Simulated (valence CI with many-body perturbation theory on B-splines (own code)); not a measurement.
## Bk25+: key properties

Level of theory: valence CI with perturbative core correlation (CI+MBPT): four valence electrons over a frozen Dirac-Fock core [Xe] 4f14, a basis of 7 s, 7 p, 8 d, 6 f, 4 g, 1 h functions for each j, with the one-electron correlation potential Σ1, the two-electron term Σ2, the three-electron term Σ3, Breit, model QED; selected CI, second order for the rest, scaled by the run's own slope (own B-spline code, finite nucleus).

No measured levels were compared; by estimate terms of the open shell hold to 2 to 4 % of their energy, and close levels can change places. Only levels of the ground parity were solved; by the run's estimate the other parity begins above the list, which can be wrong where configurations are misplaced.

Levels are named by their leading jj configuration (3d3/2^4 stands for four electrons in 3d with j = 3/2), which in mixed levels can hold well under half, so a name can repeat and another be missing.

Rates and lifetimes use the calculated energies. Strong lines usually hold to 10 to 20 %, long lifetimes can be off by a factor of two.

Problem. What is the ground level?

Solution. (5d3/2^4) J=0, composition 59 % 5d4 3P + 27 % 5d4 5D + 13 % 5d4 1S.

Problem. What is the ionisation energy?

Solution. 701.99 eV; NIST lists 700 ± 4 eV (theoretical).

Problem. How well does LS coupling describe the low levels?

Solution. Among the lowest 20 levels the leading LS term, summed over configurations, holds 48 % on average. For single configurations the figures are 48 % in LS and 96 % in jj coupling. Terms mix most in the J = 4 level at 129720 cm⁻¹, where the leading one holds 28 %.

Time and hardware: the calculation behind this needed 78 s (wall time) on one thread of Arm Neoverse V1. The host was shared with other jobs.
